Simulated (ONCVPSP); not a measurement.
## What the settings do to the ONCV potential of Th (Z = 90)

Base potential:

thorium (Th), optimised norm-conserving Vanderbilt (ONCV), made with ONCVPSP 4.0.1 (PBEsol, fully relativistic). Core [Xe] 4f14 5d10, reference 6s2 6p6 6d2 7s1 (charge +1). Waves: 6s+7s: rc 2.45 bohr, ncon 5, nbas 9, qcut 5 1/bohr, 2 projectors; 6p: rc 2.20 bohr, ncon 4, nbas 8, qcut 3.4 1/bohr, 2 projectors, debl 2.6 Ha; 6d: rc 2.65 bohr, ncon 4, nbas 9, qcut 3.2 1/bohr, 3 projectors, debl 0.5 Ha; f scattering state at 0.21 Ha: rc 2.60 bohr, ncon 4, nbas 7, qcut 3.7 1/bohr, 2 projectors, debl 1 Ha. Local part: polynomial inside 2.00 bohr (lpopt 5, dvloc0 0 Ha). Core correction: polynomial model core, fcfact 0.45.

Open shells are filled in proportion to 2j + 1.

In the f channel the program set the typed energies aside and used -0.346, 0.654 Ha (j = l + 1/2; the other j can differ).

Cutoffs, loose and tight: the cutoffs (Ha) at which the residual kinetic energy of the hardest occupied pseudo-wave falls to 1 and 0.1 mHa per electron. They do not see the model core or the augmentation charge, which bear on the density cutoff. Test errors are all-electron minus pseudo excitation energies from the reference, over the configurations 6s2 6p6 6d2 7s2; 6s2 6p6 6d2 7s0; 6s2 6p6 6d1 7s0; 6s2 6p6 6d1 7s2. A dash means not determined; rows that change the core or the reference have their own tests.

A true bound ghost makes a file unfit for plane-wave use even where its test errors are small: the radial tests pick states by their node count and pass the ghost by.

| change | outcome | cutoff, loose | cutoff, tight | bound ghosts | GHOST(+) flags above zero | largest test error (meV) |
| --- | --- | --- | --- | --- | --- | --- |
| base | generated, projector energies reset by the program | 26 Ha | 42 Ha | none | s, p3/2, d5/2 | -7.9 |
| functional BLYP | generated, projector energies reset by the program | 26 Ha | 42 Ha | none | s, p3/2, d5/2 | -6.7 |
| f: qcut 3 | generated, projector energies reset by the program | 26 Ha | 42 Ha | none | s, p3/2, d5/2 | -7.9 |
| d: debl 1 | generated, projector energies reset by the program | 26 Ha | 42 Ha | none | s, p3/2 | -7.9 |
| local potential polynomial inside 2.00 bohr (lpopt 5, dvloc0 8 Ha) | generated, projector energies reset by the program | 26 Ha | 42 Ha | s | d5/2 | -7.9 |
| s: rc 3.08 | generated, projector energies reset by the program | 26 Ha | 42 Ha | none | s, p3/2, d5/2 | -11 |

Task: What comes out with this change to the base: s: qcut 5.5; p: qcut 3.7; d: qcut 3.5; f: qcut 4?

Result: outcome: generated, projector energies reset by the program; cutoff, loose: 20 Ha; cutoff, tight: 41 Ha; bound ghosts: none; GHOST(+) flags above zero: s, p3/2, d5/2; largest test error (meV): -7.1.

Task: What comes out with this change to the base: p: qcut 4.7?

Result: outcome: generated, projector energies reset by the program; cutoff, loose: 10.0 Ha; cutoff, tight: 24 Ha; bound ghosts: none; GHOST(+) flags above zero: s, p3/2, d5/2; largest test error (meV): -7.5.

Task: What comes out with this change to the base: reference 6s2 6p6 6d2 7s2; d: rc 2.2, qcut 3.9?

Result: outcome: generated, projector energies reset by the program; cutoff, loose: 26 Ha; cutoff, tight: 42 Ha; bound ghosts: d5/2, d3/2; GHOST(+) flags above zero: s, p3/2, d5/2; largest test error (meV): -6.4.

Cost: 8 timed runs behind this took 8.3 to 9.4 s of wall time each (median 8.4 s), on one thread (processor not recorded).
